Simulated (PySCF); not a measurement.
## How methods differ on the ionisation energy of At(48+)

At(48+) [Kr] 4d1 (2D) → At(49+) [Kr] (1S), as a difference of total energies. Calculation: PySCF 2.14, in an even-tempered Gaussian basis (17 s from 5.9 bohr⁻², ratio 2.5; 11 p from 7.6 bohr⁻², ratio 2.5; 8 d from 7.6 bohr⁻², ratio 2.5; 4 f from 31 bohr⁻², ratio 2.7; 3 g from 47 bohr⁻², ratio 2.7); the non-relativistic Hamiltonian (point nucleus). Correlated levels: outer shells: [Ar] 3d10 frozen; virtual orbitals above 40 to 60 times the deepest correlated orbital energy dropped. The calculations carry no spin-orbit coupling.

| method | ionisation energy (eV) |
| --- | --- |
| UHF | 2544.9 |
| MP2 (outer shells) | 2544.4 |
| SCS-MP2 (outer shells) | 2544.4 |
| CCSD (outer shells) | 2544.4 |
| CCSD(T) (outer shells) | 2544.4 |

The gap to the reference is mostly relativistic.

The reference lies between the lowest fine-structure levels, while these numbers refer to the centres of the terms.

For comparison: 2576 ± 4 eV (theoretical estimate listed by NIST; NIST Atomic Spectra Database, ionization energies).
